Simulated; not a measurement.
A set of 12 reactions (redistribution), with CCSD(T)/CBS values in kJ/mol:

```json
{"reaction": "`O[SiH](O)/C=[CH]\\[GeH3]` + `O[SiH](Cl)CF` → `O[SiH](O)C[SiH](O)Cl` + `F/C=[CH]/[GeH3]`", "ΔE": "-91.1"}
{"reaction": "`SB1CO1` + `C[O][SnH2][Se]C` → `C[Se]B1CO1` + `C[O][SnH2][SH]`", "ΔE": "23.8"}
{"reaction": "`[SiH3][GeH2][SiH2][SiH2][GeH3]` + `[SiH3][GeH2][B](Cl)Cl` → `ClB(Cl)[SiH2][GeH3]` + `[SiH3][GeH2][SiH2][GeH2][SiH3]`", "ΔE": "-5.1"}
{"reaction": "`CO[SiH](O)[GaH2]` + `O[SiH](Cl)Cl` → `[Cl][GaH2]` + `CO[Si@@H](O)[Si@@H](O)Cl`", "ΔE": "-5.2"}
{"reaction": "`O[SiH](F)N[SiH2]F` + `FBN([SiH3])[SiH3]` → `F[SiH2]N[SiH](F)F` + `OBN([SiH3])[SiH3]`", "ΔE": "-29.0"}
{"reaction": "`[SiH3]C[SeH]` + `CC(O)(F)[SeH]` → `OC(F)([SiH3])[SeH]` + `CC[SeH]`", "ΔE": "51.8"}
{"reaction": "`[CH3][SnH2][SiH3]` + `C[SiH2][NH][GeH3]` → `[SiH3][NH][GeH3]` + `C[SiH2][SnH2][CH3]`", "ΔE": "8.0"}
{"reaction": "`FC([SiH3])Cl` + `[F][Ga]([F])[SiH3]` → `F[SiH2]C(F)Cl` + `[F][GaH][SiH3]`", "ΔE": "-30.7"}
{"reaction": "`[NH2][AlH][Cl]` + `S[SiH2]BCCl` → `[NH2][AlH][SiH2]S` + `ClBCCl`", "ΔE": "69.3"}
{"reaction": "`C[B](C)[AlH2]` + `CO[SiH2][AlH2]` → `[AlH2][O][SiH2][AlH2]` + `CB(C)C`", "ΔE": "-304.6"}
{"reaction": "`CNB(F)[SiH2]Cl` + `[SiH3][CH2][GaH2]` → `CNB(F)[SiH3]` + `[SiH3][CH2][GaH][Cl]`", "ΔE": "-34.1"}
{"reaction": "`C=NB(F)Br` + `N[SiH](F)Cl` → `FB(F)Br` + `C=N[SiH](N)Cl`", "ΔE": "35.8"}
```

Computed with an electronic-structure code on PBE0-D4/def2-TZVP structures; ΔE is electronic, products minus reactants. CCSD(T)/CBS is the MP2 limit (def2-TZVPP, def2-QZVPP) plus CCSD(T) − MP2 in def2-TZVPP, frozen cores. This one scheme is used for every species. Double bonds are as drawn, so ΔE can hold a change between cis and trans. DFT in def2-TZVPP. B3LYP here is the variant with VWN-RPA as its local correlation; programs differ in this. Elements past krypton have def2 core potentials. For Br, Ga, Ge, Se, Sn outer-core shells are correlated without core-valence functions, which leaves a few kJ/mol of doubt a bond. Scalar relativity is left out up to krypton. Each species was taken in one conformer, which may not be the lowest. Close contacts that the SMILES don't draw, and that count in the energies: Cl···B 2.14 Å in `S[SiH2]BCCl`.

**Question.** Give the mean, mean absolute and largest difference (level minus CCSD(T)/CBS, kJ/mol) for: PBE-D4, r2SCAN-D4, PBE0-D4, B3LYP-D4, ωB97X-V, ωB97M-V, B2PLYP, PBE, B3LYP, HF/def2-TZVPP, MP2/def2-TZVPP, SCS-MP2/def2-TZVPP, CCSD/def2-TZVPP, MP2/CBS(def2). (Estimate.)

**Answer.** Computed: 
```tsv
level	mean	mean absolute	largest
PBE-D4	1.2	5.3	23.2
r2SCAN-D4	-0.2	2.1	-8.6
PBE0-D4	0.4	3.4	14.7
B3LYP-D4	-0.2	3.2	-6.9
ωB97X-V	0.3	2.2	8.6
ωB97M-V	0.3	1.6	-4.8
B2PLYP	-0.6	2.5	-6.9
PBE	1.2	5.6	23.6
B3LYP	-0.2	4.4	-13.9
HF/def2-TZVPP	-2.3	6.4	-14.8
MP2/def2-TZVPP	-1.1	3.3	-12.2
SCS-MP2/def2-TZVPP	-0.9	2.2	-5.9
CCSD/def2-TZVPP	-0.9	2.4	-6.2
MP2/CBS(def2)	-0.4	3.5	-14.7
```

The largest T1 diagnostic in the set is 0.015, for `SB1CO1` (customary mark 0.02).

CCSD(T)/CBS is a level of theory with its own doubt, and the functionals carry their triple-zeta basis error, so these figures describe this set and don't rank the functionals.

Wall-clock times of runs on species here (4 to 17 atoms): PBE-D4/def2-TZVPP single point (48 runs), 0.5 to 11 s each on 2 to 4 threads, plus one NVIDIA H100 GPU for 12 of the runs; B3LYP-D4/def2-TZVPP single point (48 runs), 0.8 to 14 s each on 2 to 4 threads, plus one NVIDIA H100 GPU for 12 of the runs; wB97X-V/def2-TZVPP single point (48 runs), 1.6 to 28 s each on 2 to 4 threads, plus one NVIDIA H100 GPU for 12 of the runs; MP2/def2-QZVPP single point (46 runs), 3.3 to 38 s each on 2 to 4 threads, plus one NVIDIA H100 GPU for 13 of the runs; CCSD(T)/def2-QZVPP single point (2 runs), 14 s to 1.9 min each on 2 to 4 threads, plus one NVIDIA H100 GPU for one of the runs; PBE0-D4/def2-TZVP vibrational analysis (28 runs), 6 s to 3.7 min each on 2 to 4 threads, plus one NVIDIA H100 GPU for one of the runs. They ran on various AMD EPYC, Arm Neoverse and Intel Xeon processors (where recorded). Some hosts and some GPUs were shared, so the times are rough. The program was a development build.
